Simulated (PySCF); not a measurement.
# [Hf(CN)3]+ at several levels of theory

Computed with PySCF 2.14.0 (density fitting, no spin-orbit coupling) at the geometry relaxed with PBE0:

```xyz
7
[Hf(CN)3]+ (singlet)
Hf    0.0000    0.0000   -0.8283
C     1.9093    0.0000    0.0805
N     2.9954    0.0000    0.5155
C    -0.9547    1.6535    0.0805
N    -1.4977    2.5941    0.5155
C    -0.9547   -1.6535    0.0805
N    -1.4977   -2.5941    0.5155
```

| level | basis | state | HOMO (eV) | gap (eV) | charge on Hf1 (e) | dipole about the centre of mass (D) | largest force component (eV/Å) |
| --- | --- | --- | --- | --- | --- | --- | --- |
| PBE0 | Hf def2-SVP with ECP60, C def2-SVP, N def2-SVP | singlet | -15.24 | 5.19 | 1.66 | 6.26 | 0.02 |
| M06-L | the same | singlet | -14.08 | 3.65 | 1.85 | 6.33 | 0.69 |
| HF | the same | singlet | -17.99 | 10.87 | 2.08 | 7.62 | 4.04 |

Charges are Mulliken's, which hang on the basis. The relaxation used the grid (50, 194), these runs (75, 302) or, all-electron (x2c bases, spin-free X2C Hamiltonian), (99, 590).

Task: What does PBE0 with Hf def2-TZVP with ECP60, C def2-TZVP, N def2-TZVP give here?

Result: state singlet, HOMO (eV) -15.19, gap (eV) 5.16, charge on Hf1 (e) 1.64, dipole about the centre of mass (D) 6.27, largest force component (eV/Å) 0.83. Time: 17 s on 2 threads of Arm Neoverse V1 (shared host), from free ions and atoms.

In the first row's basis the gap widens with exact exchange: 3.6 eV for M06-L (none); 5.2 eV for PBE0 (a fixed share); 10.9 eV for Hartree–Fock (rising or full at long range).
